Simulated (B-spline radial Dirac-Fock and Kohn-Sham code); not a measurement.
**Lr⁹¹⁺: scattering cross sections and density moments**

System: the Lr⁹¹⁺ ion, [Ne] 3s2.

Level of theory: Dirac-Fock densities; a B-spline atomic structure program.

| Property | Result |
| --- | --- |
| Sum of ⟨r⟩ | 0.6136 bohr |
| Sum of ⟨r²⟩ | 0.05122 bohr² |
| Sum of ⟨1/r⟩ | 602.50 per bohr |
| Langevin diamagnetic susceptibility | -0.0406 × 10⁻⁶ cm³/mol |
| Lamb shielding (α²/3)Σ⟨1/r⟩ | 10690 ppm |

Coherent scattering is the Thomson cross section weighted by f₀², without anomalous dispersion; incoherent scattering is Klein-Nishina weighted by S. The Lamb formula is the non-relativistic shielding expression. Electron correlation is left out. A dash stands where the photon energy is too low for the impulse approximation behind that column.

| hν (keV) | coherent (b) | incoherent (b) | incoherent per electron (b) |
| --- | --- | --- | --- |
| 2 | 95.72 | – | – |
| 10 | 93.88 | – | – |
| 17.4793 | 90.20 | – | – |
| 20 | 88.62 | – | – |
| 30 | 81.21 | – | – |
| 50 | 64.91 | – | – |
| 500 | 3.395 | 2.895 | 0.241 |
| 1000 | 0.9867 | 2.338 | 0.195 |

Incoherent scattering overtakes coherent scattering between 500 and 1000 keV.

Values without a named source are computed, but for edge energies of neutral atoms, which are taken from tables.
